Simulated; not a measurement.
Values are calculated unless marked as measured or tabulated.
All-electron atom: Au+ in [Xe] 4f14 5d10 (the NIST ground configuration). Level of theory: Dirac Kohn-Sham, Wu-Cohen GGA, spin-unpolarised, spherical densities, finite nucleus; Fermi nuclear charge, rms radius 5.4371 fm (a radial shooting solver on a logarithmic mesh with Libxc functionals).

Spin-orbit splittings of the eigenvalues, e(l+1/2) - e(l-1/2), with zeta = 2 splitting/(2l+1) and mean radii in bohr:

| shell | occ. | splitting (eV) | zeta (eV) | <r> j=l-1/2 | <r> j=l+1/2 |
|---|---|---|---|---|---|
| 2p | 6 | 1836 | 1224 | 0.05798 | 0.06653 |
| 3p | 6 | 405.0 | 270.0 | 0.1736 | 0.1893 |
| 3d | 10 | 87.06 | 34.82 | 0.1648 | 0.1696 |
| 4p | 6 | 97.18 | 64.78 | 0.4094 | 0.4435 |
| 4d | 10 | 18.10 | 7.239 | 0.4520 | 0.4632 |
| 4f | 14 | 3.812 | 1.089 | 0.4953 | 0.5023 |
| 5p | 6 | 16.50 | 11.00 | 1.004 | 1.104 |
| 5d | 10 | 1.570 | 0.6281 | 1.535 | 1.604 |
| 6p | 0 | 1.038 | 0.6920 | 3.372 | 3.759 |

The calculation behind this took 0.23 s of wall time on one thread (processor not recorded).
